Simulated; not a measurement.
# Computed against measured: atomisation enthalpy at 298 K

8 molecules of light elements (H to F); the atomisation enthalpy at 298 K in kJ/mol, computed less measured. Shapes, held fixed at every level: PBE0-D4/def2-TZVP. Flexible molecules stand in one conformer, not always the lowest. Thermal terms are harmonic and unscaled (PBE0-D4/def2-TZVP); the spin-orbit lowering of the free atoms is taken from their spectra. Programs: an electronic-structure code. Measured values: Active Thermochemical Tables, CRC Handbook of Chemistry and Physics.

Levels: A = HF/def2-SVP; B = B3LYP-D4/def2-TZVPP; C = wB97X-V/def2-TZVPP; D = B2PLYP/def2-TZVPP.

```csv
molecule,from tabulated heats,A,B,C,D
C3O2 (carbon suboxide),2745,-957,+22,-10,+11
"C2H3F3 (1,1,1-trifluoroethane)",3070,-857,-12,+15,-29
C3H5N (isocyanoethane),3571,-1003,+4,-2,-32
C3H5NO (acrylamide),4092,-1234,+15,+4,-32
"C3H4F4O (2,2,3,3-tetrafluoro-1-propanol)",4651,-1428,-23,+25,-55
C4H7N (butyronitrile),4832,-1299,+5,-1,-38
C4H8O (isobutyraldehyde),5076,-1317,-6,-4,-54
C4H10O (SMILES CCOCC),5549,-1425,-7,-5,-64
```

Task: Which level does best on this set, which worst, and which err to one side?

Result: 
| level | kind | mean error | mean absolute error | worst case |
| --- | --- | --- | --- | --- |
| HF/def2-SVP | Hartree–Fock | -1190.0 | 1190.0 | C3H4F4O |
| B3LYP-D4/def2-TZVPP | global hybrid | -0.2 | 11.8 | C3H4F4O |
| wB97X-V/def2-TZVPP | range-separated hybrid | +2.8 | 8.2 | C3H4F4O |
| B2PLYP/def2-TZVPP | double hybrid | -36.6 | 39.4 | C4H10O |

On this set wB97X-V/def2-TZVPP has the smallest mean absolute error and HF/def2-SVP the largest. HF/def2-SVP is too low in 8 of 8; B2PLYP/def2-TZVPP is too low in 7 of 8. The heats of C2H3F3 (1,1,1-trifluoroethane), C3H4F4O (2,2,3,3-tetrafluoro-1-propanol) come from older tables and can be uncertain by 10 kJ/mol or more. Heats of the atoms come from ATcT where it has them. The levels differ in basis as well as in method. For HF/def2-SVP and B2PLYP/def2-TZVPP the error tends to grow with the atomisation enthalpy. Hartree–Fock lacks correlation and underbinds. The set is small.

Cost: 40 timed runs behind this (inputs of 5 to 15 atoms) needed 0.8 s to 2.4 min of wall time each (median 3.7 s), on 2 to 4 threads of various AMD EPYC, Arm Neoverse and Intel Xeon processors (where recorded), plus one NVIDIA H100 GPU for 5 of the runs. Among them: B3LYP-D4/def2-TZVPP single point (8 runs), 1.2 to 4.3 s each on 2 to 4 threads, plus one NVIDIA H100 GPU for one of the runs; PBE0-D4/def2-TZVP vibrational analysis (8 runs), 11 s to 2.4 min each on 2 to 4 threads, plus one NVIDIA H100 GPU for one of the runs. The times give a sense of scale, and aren't a controlled comparison. Some hosts and some GPUs were shared, so the times are rough. The program was a development build.
